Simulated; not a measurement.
M(CO)Br with several metals: PBE0-D4/def2-TZVP single points on relaxed structures, gas phase. Core potentials for Ag, Au, no spin–orbit coupling. Binding counts from free atoms in the multiplicity of their measured ground term, without zero-point energy. Names give formal oxidation states. The structures are stationary points that may keep the symmetry of their start. Remarks come from the PBE and PBE0 runs and from stability tests at other levels; not every state was tested. HOMO above LUMO (over both spins in singlets and doublets, within one spin in higher multiplets; at PBE or PBE0), or a gap under 0.15 eV within one spin, warns that the state may not be the lowest or that an electron is smeared out.

```tsv
species	atoms	state	geometry	HOMO (eV)	LUMO (eV)	gap (eV)	vertical IE (eV)	vertical triplet (eV)	binding per atom (eV)	point group (within 0.1 Å)	remarks
Cu(CO)Br (CuCBrO)	4	singlet	PBE0-D4/def2-SVP	-7.43	-2.61	4.82	9.69	4.02	4.02	C∞v	gap within one spin near zero at PBE or PBE0 (+1 doublet), gap within one spin near zero at PBE or PBE0 (triplet)
Au(CO)Br (AuCBrO)	4	singlet	r2SCAN-D4/def2-SVP	-7.80	-2.45	5.36	9.98	4.64	3.98	C∞v	gap within one spin near zero at PBE or PBE0 (+1 doublet), gap within one spin near zero at PBE or PBE0 (triplet)
Ag(CO)Br (AgCBrO)	4	singlet	PBE0-D4/def2-SVP	-7.27	-2.65	4.62	9.51	4.48	3.79	C∞v	gap within one spin near zero at PBE or PBE0 (+1 doublet), gap within one spin near zero at PBE or PBE0 (triplet)
```

The gap (eV) runs from 4.62 (Ag(CO)Br) to 5.36 (Au(CO)Br). The vertical IE (eV) runs from 9.51 (Ag(CO)Br) to 9.98 (Au(CO)Br). The vertical triplet (eV) runs from 4.02 (Cu(CO)Br) to 4.64 (Au(CO)Br).

Wall time of the runs with 4 atoms in the input, where recorded: PBE0-D4/def2-SVP relaxation (2 runs), 6 to 7 s each; r2SCAN-D4/def2-SVP relaxation, 17 s; PBE0-D4/def2-TZVP single point (9 runs), 1.4 to 43 s each. They ran on 4 threads of Arm Neoverse N1 or Arm Neoverse V2. Launch command: `dft run in.yaml --threads 4 --pin off --events-out ev --progress --plain --max-ram 3916MiB`. The times give a sense of scale, and aren't a controlled comparison. The hosts were shared, so the times are rough. The program was a development build.
